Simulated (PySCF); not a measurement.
Calculation: r2SCAN-D4/def2-TZVP in PySCF.

```python
import json, numpy as np
from pyscf import gto, dft
from fastk import lowrank_exchange
atoms = """
C     -1.217172    -0.433429     0.301635
C     -0.005573     0.112794     0.218725
O      0.180654     1.358981    -0.300351
S      1.439404    -0.711287     0.833959
H     -2.089954     0.150819     0.038597
H     -1.336031    -1.457634     0.618544
H      1.012542     1.708937     0.044820
H      2.163906    -0.596607    -0.297803
"""
def scf(charge, spin, dm0=None):
    mol = gto.M(atom=atoms, basis='def2-tzvp', ecp={}, charge=charge, spin=spin, verbose=4, max_memory=5040)
    mf = dft.KS(mol, xc='r2scan').density_fit(auxbasis="def2-universal-jkfit")
    mf.disp = 'd4'
    mf.grids.level = 4
    mf.conv_tol = 1e-8
    mf.max_cycle = 60
    mf.kernel(dm0)
    if not mf.converged:
        mf = mf.newton().run(mf.mo_coeff, mf.mo_occ).undo_soscf()
    return mf
mf = scf(0, 0)
lowrank_exchange(mf)  # same exchange matrices as the stock routine, built faster for response steps
e, occ = np.ravel(mf.mo_energy), np.ravel(mf.mo_occ)
ev = 27.211386245988
occupied, empty = np.sort(e[occ > 0]) * ev, np.sort(e[occ == 0]) * ev
print("highest occupied levels (eV):", np.round(occupied[-6:], 3))
print("lowest empty levels (eV):", np.round(empty[:6], 3))
res = dict(converged=bool(mf.converged), energy=mf.e_tot, dispersion=float(mf.get_dispersion()) if mf.do_disp() else 0.0, nlc=bool(mf.do_nlc()), nao=mf.mol.nao, cycles=mf.cycles,
           occupied=occupied[-8:].tolist(), empty=empty[:8].tolist(), dipole=mf.dip_moment().tolist(), s2=float(mf.spin_square()[0]),
           mulliken=mf.mulliken_pop(verbose=3)[1].tolist(), meta_lowdin=mf.mulliken_meta(verbose=3)[1].tolist())
mf.grids = dft.gen_grid.Grids(mf.mol).set(level=2).build()  # coarser grid for the response steps
for singlet, n in ((True, 6), (False, 3)):
    td = mf.TDA(); td.singlet = singlet; td.nstates = n; td.conv_tol = 1e-4; td.kernel(); td.analyze(verbose=3)
    res["singlets" if singlet else "triplets"] = dict(e=(td.e * ev).tolist(), converged=np.ravel(td.converged).tolist(), f=td.oscillator_strength().tolist() if singlet else None)
dm = mf.make_rdm1()
res["vertical"] = []
for charge, spin in [(1, 1)]:
    ion = scf(charge, spin, np.array([dm / 2, dm / 2]) if dm.ndim == 2 else dm.sum(0))
    res["vertical"].append(dict(charge=charge, spin=spin, energy=ion.e_tot, converged=bool(ion.converged), s2=float(ion.spin_square()[0]), homo=float(np.ravel(ion.mo_energy)[np.ravel(ion.mo_occ) > 0].max() * ev)))
json.dump(res, open("result.json", "w"))
```

Output (fastk is a local helper that only speeds up exchange builds; the second block of atomic charges is the meta-Löwdin one):

```
nuclear repulsion = 154.856812020451
number of shells = 62
number of NR pGTOs = 233
number of NR cGTOs = 154
basis = def2-tzvp
ecp = {}

******** <class 'pyscf.df.df_jk.DFRKS'> ********
method = DFRKS
initial guess = minao
damping factor = 0
level_shift factor = 0
DIIS = <class 'pyscf.scf.diis.CDIIS'>
diis_start_cycle = 1
diis_space = 8
diis_damp = 0
SCF conv_tol = 1e-08
SCF conv_tol_grad = None
SCF max_cycles = 60
direct_scf = False
XC library pyscf.dft.libxc version 7.1.2
    S. Lehtola, C. Steigemann, M. J. T. Oliveira, and M. A. L. Marques,  SoftwareX 7, 1–5 (2018)
XC functionals = r2scan
    J. W. Furness, A. D. Kaplan, J. Ning, J. P. Perdew, and J. Sun,  J. Phys. Chem. Lett. 11, 8208–8215 (2020)
    J. W. Furness, A. D. Kaplan, J. Ning, J. P. Perdew, and J. Sun,  J. Phys. Chem. Lett. 11, 9248–9248 (2020)
    J. W. Furness, A. D. Kaplan, J. Ning, J. P. Perdew, and J. Sun,  J. Phys. Chem. Lett. 11, 8208–8215 (2020)
    J. W. Furness, A. D. Kaplan, J. Ning, J. P. Perdew, and J. Sun,  J. Phys. Chem. Lett. 11, 9248–9248 (2020)
radial grids:
    Treutler-Ahlrichs [JCP 102, 346 (1995); DOI:10.1063/1.469408] (M4) radial grids

becke partition: Becke, JCP 88, 2547 (1988); DOI:10.1063/1.454033
grids dens level: 4
symmetrized grids: False
small_rho_cutoff = 0
Initial guess from minao.
tot grids = 177000
Calc dispersion correction with DFTD4.
Parameters: xc=r2scan, atm=True
init E= -552.338397757157
  HOMO = -0.276701903902916  LUMO = -0.0767201356758886  gap/eV = 5.44178
cycle= 1 E= -551.88093234058  delta_E= 0.457  |g|= 0.676  |ddm|= 2.26
  HOMO = -0.12728779462978  LUMO = -0.0164643271186139  gap/eV = 3.01566
cycle= 2 E= -551.705626163149  delta_E= 0.175  |g|= 1.14  |ddm|= 1.58
  HOMO = -0.205326863702021  LUMO = -0.018688150688716  gap/eV = 5.07870
cycle= 3 E= -551.966751813519  delta_E= -0.261  |g|= 0.12  |ddm|= 1.19
  HOMO = -0.219524662886599  LUMO = -0.0328733869162842  gap/eV = 5.07904
cycle= 4 E= -551.97009664729  delta_E= -0.00334  |g|= 0.0397  |ddm|= 0.136
  HOMO = -0.215256852438691  LUMO = -0.0295611820632646  gap/eV = 5.05304
cycle= 5 E= -551.970416748362  delta_E= -0.00032  |g|= 0.0144  |ddm|= 0.0428
  HOMO = -0.215811809834338  LUMO = -0.029609588058086  gap/eV = 5.06682
cycle= 6 E= -551.970478206633  delta_E= -6.15e-05  |g|= 0.00511  |ddm|= 0.0181
  HOMO = -0.215775753247983  LUMO = -0.0296163290018895  gap/eV = 5.06566
cycle= 7 E= -551.970482397011  delta_E= -4.19e-06  |g|= 0.0027  |ddm|= 0.00517
  HOMO = -0.215752159749911  LUMO = -0.0295749823241876  gap/eV = 5.06614
cycle= 8 E= -551.97048420945  delta_E= -1.81e-06  |g|= 0.00058  |ddm|= 0.00213
  HOMO = -0.215792480907129  LUMO = -0.0296069553009411  gap/eV = 5.06637
cycle= 9 E= -551.970484289272  delta_E= -7.98e-08  |g|= 0.000171  |ddm|= 0.000699
  HOMO = -0.215791538419245  LUMO = -0.0296052406638248  gap/eV = 5.06639
cycle= 10 E= -551.970484297718  delta_E= -8.45e-09  |g|= 2.32e-05  |ddm|= 0.000242
  HOMO = -0.215791696709327  LUMO = -0.0296061479744091  gap/eV = 5.06637
Extra cycle  E= -551.970484297574  delta_E= 1.44e-10  |g|= 3.41e-05  |ddm|= 5.38e-05
converged SCF energy = -551.970484297574
highest occupied levels (eV): [-10.964 -10.584  -9.723  -8.443  -6.967  -5.872]
lowest empty levels (eV): [-0.806 -0.135  0.842  1.167  2.91   3.138]
Calc dispersion correction with DFTD4.
Parameters: xc=r2scan, atm=True
Dipole moment(X, Y, Z, Debye):  1.10384,  0.37834, -0.20806
 ** Mulliken atomic charges  **
charge of    0C =     -0.34756
charge of    1C =      0.19262
charge of    2O =     -0.39067
charge of    3S =     -0.19679
charge of    4H =      0.13351
charge of    5H =      0.14585
charge of    6H =      0.31799
charge of    7H =      0.14504
 ** Mulliken atomic charges  **
charge of    0C =     -0.34635
charge of    1C =      0.13149
charge of    2O =     -0.46033
charge of    3S =     -0.05427
charge of    4H =      0.13890
charge of    5H =      0.14094
charge of    6H =      0.35203
charge of    7H =      0.09758
tot grids = 66864

******** <class 'pyscf.tdscf.rks.TDA'> for <class 'pyscf.df.df_jk.DFRKS'> ********
nstates = 6 singlet
deg_eia_thresh = 1.000e-03
wfnsym = None
conv_tol = 0.0001
eigh lindep = 1e-12
eigh level_shift = 0
eigh max_cycle = 100

Excitation energies (eV)
[5.49095404 6.11592244 6.72507477 6.80646266 7.06583248 7.57599158]

** Singlet excitation energies and oscillator strengths **
Excited State   1:      5.49095 eV    225.80 nm  f=0.0285
Excited State   2:      6.11592 eV    202.72 nm  f=0.0398
Excited State   3:      6.72507 eV    184.36 nm  f=0.1090
Excited State   4:      6.80646 eV    182.16 nm  f=0.0065
Excited State   5:      7.06583 eV    175.47 nm  f=0.0197
Excited State   6:      7.57599 eV    163.65 nm  f=0.2171

******** <class 'pyscf.tdscf.rks.TDA'> for <class 'pyscf.df.df_jk.DFRKS'> ********
nstates = 3 triplet
deg_eia_thresh = 1.000e-03
wfnsym = None
conv_tol = 0.0001
eigh lindep = 1e-12
eigh level_shift = 0
eigh max_cycle = 100

Excitation energies (eV)
[3.94228742 5.22168221 5.80653913]

** Triplet excitation energies and oscillator strengths **
Excited State   1:      3.94229 eV    314.50 nm  f=0.0000
Excited State   2:      5.22168 eV    237.44 nm  f=0.0000
Excited State   3:      5.80654 eV    213.53 nm  f=0.0000

nuclear repulsion = 154.856812020451
number of shells = 62
number of NR pGTOs = 233
number of NR cGTOs = 154
basis = def2-tzvp
ecp = {}

******** <class 'pyscf.df.df_jk.DFUKS'> ********
method = DFUKS
initial guess = minao
damping factor = 0
level_shift factor = 0
DIIS = <class 'pyscf.scf.diis.CDIIS'>
diis_start_cycle = 1
diis_space = 8
diis_damp = 0
SCF conv_tol = 1e-08
SCF conv_tol_grad = None
SCF max_cycles = 60
direct_scf = False
number electrons alpha = 20  beta = 19
XC library pyscf.dft.libxc version 7.1.2
    S. Lehtola, C. Steigemann, M. J. T. Oliveira, and M. A. L. Marques,  SoftwareX 7, 1–5 (2018)
XC functionals = r2scan
    J. W. Furness, A. D. Kaplan, J. Ning, J. P. Perdew, and J. Sun,  J. Phys. Chem. Lett. 11, 8208–8215 (2020)
    J. W. Furness, A. D. Kaplan, J. Ning, J. P. Perdew, and J. Sun,  J. Phys. Chem. Lett. 11, 9248–9248 (2020)
    J. W. Furness, A. D. Kaplan, J. Ning, J. P. Perdew, and J. Sun,  J. Phys. Chem. Lett. 11, 8208–8215 (2020)
    J. W. Furness, A. D. Kaplan, J. Ning, J. P. Perdew, and J. Sun,  J. Phys. Chem. Lett. 11, 9248–9248 (2020)
radial grids:
    Treutler-Ahlrichs [JCP 102, 346 (1995); DOI:10.1063/1.469408] (M4) radial grids

becke partition: Becke, JCP 88, 2547 (1988); DOI:10.1063/1.454033
grids dens level: 4
symmetrized grids: False
small_rho_cutoff = 0
tot grids = 177000
Calc dispersion correction with DFTD4.
Parameters: xc=r2scan, atm=True
init E= -551.97029083105
  alpha nocc = 20  HOMO = -0.21579219391613  LUMO = -0.0296057564064936
  beta  nocc = 19  HOMO = -0.256028816366172  LUMO = -0.215792193916131

WARN: HOMO -0.21579219391613 >= LUMO -0.215792193916131

cycle= 1 E= -551.609452586278  delta_E= 0.361  |g|= 0.229  |ddm|= 0.516
  alpha nocc = 20  HOMO = -0.51677753584778  LUMO = -0.31756256751865
  beta  nocc = 19  HOMO = -0.537915834383208  LUMO = -0.491142825073275
  HOMO = -0.516777535848  LUMO = -0.491142825073  gap/eV = 0.69756
cycle= 2 E= -551.502255091042  delta_E= 0.107  |g|= 0.474  |ddm|= 0.672
  alpha nocc = 20  HOMO = -0.495543041456749  LUMO = -0.271798177514557
  beta  nocc = 19  HOMO = -0.514433047791613  LUMO = -0.451768204115687
  HOMO = -0.495543041457  LUMO = -0.451768204116  gap/eV = 1.19117
cycle= 3 E= -551.616350217233  delta_E= -0.114  |g|= 0.211  |ddm|= 0.625
  alpha nocc = 20  HOMO = -0.488580218017563  LUMO = -0.253085858485525
  beta  nocc = 19  HOMO = -0.486417177935117  LUMO = -0.440804147180337
  HOMO = -0.486417177935  LUMO = -0.44080414718  gap/eV = 1.24119
cycle= 4 E= -551.644422742432  delta_E= -0.0281  |g|= 0.0545  |ddm|= 0.249
  alpha nocc = 20  HOMO = -0.486242056750385  LUMO = -0.251284740440767
  beta  nocc = 19  HOMO = -0.48079507917452  LUMO = -0.436970574344182
  HOMO = -0.480795079175  LUMO = -0.436970574344  gap/eV = 1.19253
cycle= 5 E= -551.645152206063  delta_E= -0.000729  |g|= 0.0411  |ddm|= 0.0579
  alpha nocc = 20  HOMO = -0.485111376552427  LUMO = -0.247437591669174
  beta  nocc = 19  HOMO = -0.480834166688219  LUMO = -0.433652122957071
  HOMO = -0.480834166688  LUMO = -0.433652122957  gap/eV = 1.28389
cycle= 6 E= -551.645889472609  delta_E= -0.000737  |g|= 0.0088  |ddm|= 0.0299
  alpha nocc = 20  HOMO = -0.485366982336043  LUMO = -0.247279152785905
  beta  nocc = 19  HOMO = -0.481330889251325  LUMO = -0.433209827731588
  HOMO = -0.481330889251  LUMO = -0.433209827732  gap/eV = 1.30944
cycle= 7 E= -551.645940676947  delta_E= -5.12e-05  |g|= 0.00523  |ddm|= 0.0124
  alpha nocc = 20  HOMO = -0.48538038583763  LUMO = -0.247049696846819
  beta  nocc = 19  HOMO = -0.481259569702587  LUMO = -0.433014140369899
  HOMO = -0.481259569703  LUMO = -0.43301414037  gap/eV = 1.31283
cycle= 8 E= -551.645960048399  delta_E= -1.94e-05  |g|= 0.00208  |ddm|= 0.00633
  alpha nocc = 20  HOMO = -0.485388148432723  LUMO = -0.247024438497253
  beta  nocc = 19  HOMO = -0.481402494401948  LUMO = -0.433019528402298
  HOMO = -0.481402494402  LUMO = -0.433019528402  gap/eV = 1.31657
cycle= 9 E= -551.645962388007  delta_E= -2.34e-06  |g|= 0.00114  |ddm|= 0.00252
  alpha nocc = 20  HOMO = -0.485336142732666  LUMO = -0.246963332191838
  beta  nocc = 19  HOMO = -0.481342658154787  LUMO = -0.432962520322008
  HOMO = -0.481342658155  LUMO = -0.432962520322  gap/eV = 1.31649
cycle= 10 E= -551.64596315699  delta_E= -7.69e-07  |g|= 0.000318  |ddm|= 0.00114
  alpha nocc = 20  HOMO = -0.485344121168353  LUMO = -0.246966241734095
  beta  nocc = 19  HOMO = -0.481369480611001  LUMO = -0.432972140601336
  HOMO = -0.481369480611  LUMO = -0.432972140601  gap/eV = 1.31696
cycle= 11 E= -551.645963220825  delta_E= -6.38e-08  |g|= 0.000142  |ddm|= 0.000402
  alpha nocc = 20  HOMO = -0.485368888726893  LUMO = -0.246991132077218
  beta  nocc = 19  HOMO = -0.481393161523506  LUMO = -0.43299981165714
  HOMO = -0.481393161524  LUMO = -0.432999811657  gap/eV = 1.31685
cycle= 12 E= -551.645963230666  delta_E= -9.84e-09  |g|= 9.96e-05  |ddm|= 0.000197
  alpha nocc = 20  HOMO = -0.485330928040447  LUMO = -0.24697267788079
  beta  nocc = 19  HOMO = -0.481363446274095  LUMO = -0.432984769668003
  HOMO = -0.481363446274  LUMO = -0.432984769668  gap/eV = 1.31645
Extra cycle  E= -551.645963170483  delta_E= 6.02e-08  |g|= 0.000333  |ddm|= 0.000458
converged SCF energy = -551.645963170483  <S^2> = 0.76226675  2S+1 = 2.0122294
```

Cost: around 5 core-minutes (rough).
